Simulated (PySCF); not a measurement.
Ranking problems on computed properties.

All species are isolated and taken at one optimised geometry, non-relativistic unless stated. Electronic properties by PySCF.

Dipoles, sizes and rotational constants follow the conformer. The torsions of the flexible species, by atom-mapped SMILES:
- `[CH3:1][S:2][c:3]1[cH:4][cH:5][c:6]([B:7]([F:8])[F:9])[s:10]1`: C1–S2–C3–C4 179°, C5–C6–B7–F8 1°
- `[BH3-:1][N@H+:2]([CH3:3])[CH:4]([CH3:5])[CH3:6]`: B1–N2–C4–C5 73°
- `[CH2:1]=[N:2][GeH2:3][PH2:4]`: C1–N2–Ge3–P4 -113°, H–P4–Ge3–N2 -38°, H–P4–Ge3–N2 55°
- `[CH2:1]=[CH:2][CH2:3][P@@+:4]([CH3:5])([PH2:6])[CH2:7][CH3:8]`: C1–C2–C3–P4 105°, C2–C3–P4–C5 -61°, C3–P4–C7–C8 -63°, H–P6–P4–C3 70°, H–P6–P4–C3 165°
- `[Cl:1][C:2]([Cl:3])([Cl:4])[C:5]1=[CH:6][O:7][AlH2-:8][O+:9]=[CH:10]1`: Cl1–C2–C5–C6 -3°
- `[CH3:1][S:2][c:3]1[n:4][n:5][cH:6][n:7]1[CH3:8]`: C1–S2–C3–N4 -2°
- `[BH3-:1][N@H+:2]([CH3:3])[CH2:4][CH2:5][CH3:6]`: B1–N2–C4–C5 -169°, N2–C4–C5–C6 175°
- `[CH3:1][C@@H:2]([SiH3:3])[SiH2:4][O:5][GeH3:6]`: C1–C2–Si4–O5 -59°, C2–Si4–O5–Ge6 -86°

Question: Rank by static isotropic polarisability, lowest first (CAM-B3LYP/def2-SVPD at PBE0-D3(BJ)/def2-SVP geometries).
A. `C=CC[P@@+](C)(P)CC`
B. `CSC1=CC=C(B(F)F)S1`
C. `C=[N][GeH2][PH2]`
D. `[BH3-][N@H+](C)C(C)C`
E. `ClC(Cl)(Cl)C1=C[O][AlH2-][O+]=C1`

Answer: D (77.0 au), C (80.7 au), B (114.5 au), A (116.7 au), E (120.6 au).

By how much do the two ends of that ranking differ?

By 43.6 au, between `ClC(Cl)(Cl)C1=C[O][AlH2-][O+]=C1` and `[BH3-][N@H+](C)C(C)C`.

Question: Rank by lowest singlet excitation, lowest first (TDDFT CAM-B3LYP/def2-SVPD at PBE0-D3(BJ)/def2-SVP geometries).
A. `C=CC[P@@+](C)(P)CC`
B. `[BH3-][N@H+](C)C(C)C`
C. `ClC(Cl)(Cl)C1=C[O][AlH2-][O+]=C1`
D. `CSC1=CC=C(B(F)F)S1`

Answer: C (4.24 eV), D (4.40 eV), A (6.76 eV), B (7.17 eV).

Give the two extremes of that set as wavelengths.

`ClC(Cl)(Cl)C1=C[O][AlH2-][O+]=C1`: 292 nm; `[BH3-][N@H+](C)C(C)C`: 173 nm.

Question: Rank by smallest rotational constant, lowest first (PBE0-D3(BJ)/def2-SVP).
A. `S(C)c1n(C)cnn1` (C4H7N3S)
B. `CCBr` (C2H5Br)
C. `[BH3-][N@H+](C)CCC` (C4H14BN)
D. `C[P@+](P)(CC)CC=C` ([C6H15P2]+)
E. `[PH2][GeH2][N]=C` (CH6GeNP)
F. `[BH3-][N@H+](C)C(C)C` (C4H14BN)
G. `C[C@@H]([SiH3])[SiH2][O][GeH3]` (C2H12GeOSi2)
H. `CSc1ccc(B(F)F)s1` (C5H5BF2S2)

Answer: H (0.427 GHz), G (0.656 GHz), D (0.840 GHz), A (1.025 GHz), C (1.505 GHz), E (1.722 GHz), F (2.303 GHz), B (3.520 GHz).

Question: Rank by vertical ionisation energy, highest first (ΔSCF CAM-B3LYP/def2-SVPD at PBE0-D3(BJ)/def2-SVP geometries).
A. `C=CC[P@@+](C)(P)CC`
B. `CSC1=CC=C(B(F)F)S1`
C. `C=[N][GeH2][PH2]`
D. `[BH3-][N@H+](C)C(C)C`
E. `C1=[O+][AlH2-][O]C=C1C(Cl)(Cl)Cl`

Answer: A (13.57 eV), D (10.09 eV), E (9.61 eV), C (9.18 eV), B (8.18 eV).

By how much do the two ends of that ranking differ?

By 5.39 eV, between `C=CC[P@@+](C)(P)CC` and `CSc1ccc(B(F)F)s1`.

Question: Rank by HOMO energy, highest first (CAM-B3LYP/def2-SVPD at PBE0-D3(BJ)/def2-SVP geometries).
A. `CSc1ccc(B(F)F)s1`
B. `C=[N][GeH2][PH2]`
C. `C=CC[P@@+](C)(P)CC`
D. `ClC(Cl)(Cl)C1=C[O][AlH2-][O+]=C1`

Answer: A (-7.55 eV), B (-8.46 eV), D (-8.96 eV), C (-12.80 eV).

By how much do the two ends of that ranking differ?

By 5.25 eV, between `CSc1ccc(B(F)F)s1` and `C=CC[P@@+](C)(P)CC`.

Question: Rank by electronic spatial extent ⟨r²⟩ about the centre of nuclear charge, highest first (CAM-B3LYP/def2-SVPD at PBE0-D3(BJ)/def2-SVP geometries).
A. `C=CC[P@@+](C)(P)CC`
B. `ClC(Cl)(Cl)C1=C[O][AlH2-][O+]=C1`
C. `FB(c1ccc(s1)SC)F`
D. `[N@H+](C)([BH3-])C(C)C`
E. `[BH3-][N@H+](C)CCC`

Answer: B (2633 bohr²), C (2330 bohr²), A (1630 bohr²), E (888 bohr²), D (713 bohr²).

Give the two extremes of that set in Å².

`[BH3-][N@H+](C)C(C)C`: 200 Å²; `ClC(Cl)(Cl)C1=C[O][AlH2-][O+]=C1`: 737 Å².

Wall times: PBE0-D3(BJ)/def2-SVP geometry optimisation (8 runs, 8 to 23 atoms), 19 s to 10 min each; TDDFT CAM-B3LYP/def2-SVPD (6 runs, 10 to 23 atoms), 78 s to 12 min each. They ran on one thread of various AMD EPYC and Arm Neoverse processors (where recorded). The times give a sense of scale, and aren't a controlled comparison. Some hosts were shared, so the times are rough.
